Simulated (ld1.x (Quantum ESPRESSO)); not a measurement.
**plutonium (Pu) TM: all-electron and pseudo phase curves**

```
Element                 : Pu
Generator               : ld1.x (Quantum ESPRESSO) 7.5
Type                    : norm-conserving Troullier–Martins (Kleinman–Bylander form)
Functional              : revPBE
Relativity              : scalar-relativistic
Frozen core             : [Xe] 4f14 5d10
Valence charge          : 16
Reference configuration : 5f6 6s2 6p6 6d0 7s1 7p1
Partial waves           : 6s (bound): rc 1.85 bohr; 6p (bound): rc 1.75 bohr; 5f (bound): rc 1.15 bohr; 6d (bound, empty): rc 2.75 bohr
Local potential         : the d channel
Core correction         : Bessel-smoothed model core inside 0.85 bohr
```

Occupied shells without a wave of their own: 7p, 7s. They enter only through the test configuration that unscreens the potential, and ld1.x also counts them in the model core charge.

The phase is arctan(r·u′/u) with u = r·R(r), unwrapped; energies in Ry, scanned from -6 to 5 Ry. A pole is an energy at which the radial function vanishes at the test radius. The pseudo phase is shifted by a multiple of π to meet the all-electron one at the reference energy, and phase errors are pseudo minus all-electron; the curves can meet again beyond the range given. Levels narrower than the energy grid can be missing from the lists of poles.

Problem. For each channel, where are the poles, and over which energies does the pseudopotential scatter like the atom?

Solution.

| channel | radius (bohr) | reference energy (Ry) | poles, all-electron | poles, pseudo | unbroken range about the reference energy with phases within 0.05 rad | phase error 1 Ry above the reference energy (rad) |
| --- | --- | --- | --- | --- | --- | --- |
| s | 3.01 | -3.72 | -3.67, 2.38 | -3.67, 1.09 | below -1.0 | -0.001 |
| p | 3.01 | -1.76 | -1.53, 4.23 | -1.53, 3.60 | below 0.6 | -0.002 |
| d | 3.01 | -0.17 | 0.87 | 0.86 | below 2.5 | -0.003 |
| f | 3.01 | -0.25 | -0.15, 3.94 | -0.15, 4.55 | below 1.1 | +0.019 |

The potential misses its own reference levels by up to 0.7 eV. ld1.x takes every shell without a wave as core, so the model core holds the 7p, 7s electrons as well and exchange and correlation see them twice. This cancels in the reference configuration, but the file is broken for other ones, and its errors say nothing about a proper core correction.

Phases in the s channel:

```csv
E (Ry),all-electron,pseudo
-6.00,1.418,1.418
-5.74,1.414,1.414
-5.48,1.408,1.408
-5.22,1.402,1.402
-4.96,1.394,1.394
-4.70,1.385,1.385
-4.44,1.372,1.371
-4.18,1.349,1.348
-3.92,1.271,1.270
-3.66,-1.585,-1.585
-3.40,-1.723,-1.723
-3.14,-1.754,-1.755
-2.88,-1.776,-1.777
-2.62,-1.795,-1.796
-2.36,-1.815,-1.817
-2.10,-1.838,-1.842
-1.84,-1.867,-1.873
-1.58,-1.903,-1.913
-1.32,-1.951,-1.970
-1.06,-2.021,-2.059
-0.80,-2.129,-2.213
-0.54,-2.316,-2.533
-0.28,-2.676,-3.230
-0.02,-3.303,-3.982
0.24,-3.898,-4.344
0.50,-4.225,-4.519
0.76,-4.398,-4.622
1.02,-4.500,-4.696
1.28,-4.567,-4.758
1.54,-4.615,-4.820
1.80,-4.652,-4.896
2.06,-4.682,-5.010
2.32,-4.707,-5.245
2.58,-4.730,-5.964
2.84,-4.750,-7.069
3.10,-4.770,-7.462
3.36,-4.790,-7.611
3.62,-4.811,-7.690
3.88,-4.834,-7.739
4.14,-4.859,-7.774
4.40,-4.890,-7.801
4.66,-4.929,-7.823
4.92,-4.981,-7.842
```

Timing: the calculation behind this took 3.1 s of wall time on one thread (processor not recorded).
